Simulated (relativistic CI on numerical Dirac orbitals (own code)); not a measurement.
**Es12+: q coefficients and field-shift factors**

Calculated at this level of theory: Dirac-Coulomb-Breit CI, orbitals from a KLI potential per configuration, derivatives by finite differences, unscaled Slater integrals, QED left out (own radial code, finite nucleus).

Configurations in the expansion (outside the closed core [Xe] 4f14 5d10 6s2): 5f5.6p2. The list is cut by size and lacks configurations that can hold low levels.

With x = (α/α₀)² − 1 an excitation energy changes as ω = ω₀ + qx; K = 2q/ω₀ is the relative enhancement. Terms are leading LS components, so labels can repeat. The field-shift factor is F = δν/δ⟨r²⟩ for the transition from the lowest level.

Lowest level 5f5.6p2 6H°_5/2.

| Level | ω₀ (cm⁻¹) | q (cm⁻¹) | K | F (GHz/fm²) |
| --- | --- | --- | --- | --- |
| 5f5.6p2 6H°_7/2 | 11647.4 | 14990 | 2.57 | 3.68 |
| 5f5.6p2 6F°_5/2 | 17725.2 | 10890 | 1.23 | 3.7 |
| 5f5.6p2 6F°_3/2 | 18998.5 | 13380 | 1.41 | 4.27 |
| 5f5.6p2 6H°_9/2 | 20623.4 | 22100 | 2.14 | 6.02 |
| 5f5.6p2 6F°_1/2 | 20819.7 | 16680 | 1.6 | 4.98 |
| 5f5.6p2 6H°_11/2 | 26892.4 | 22880 | 1.7 | 7.07 |
| 5f5.6p2 6F°_7/2 | 27453.0 | 20820 | 1.52 | 6.42 |
| 5f5.6p2 4M°_15/2 | 30305.4 | 10860 | 0.717 | 6.26 |
| 5f5.6p2 6H°_13/2 | 31012.8 | 20040 | 1.29 | 7.27 |
| 5f5.6p2 6F°_9/2 | 34894.9 | 23130 | 1.33 | 7.78 |
| 5f5.6p2 6F°_5/2 | 37229.9 | 24750 | 1.33 | 8.29 |
| 5f5.6p2 6F°_11/2 | 40824.2 | 23570 | 1.15 | 8.49 |
| 5f5.6p2 6H°_15/2 | 41518.4 | 28490 | 1.37 | 10.4 |

At this charge energies of transitions that change n are usually good to better than 1 %, and those within a shell (Δn = 0) to a few per cent. Terms inside the open d or f shell come out 10 to 20 % too wide with unscaled integrals. Levels and lines within the n = 5 or 6 shells can be off by up to 10 % or somewhat more, and those that change n by about 2 %, since core polarisation is missing.
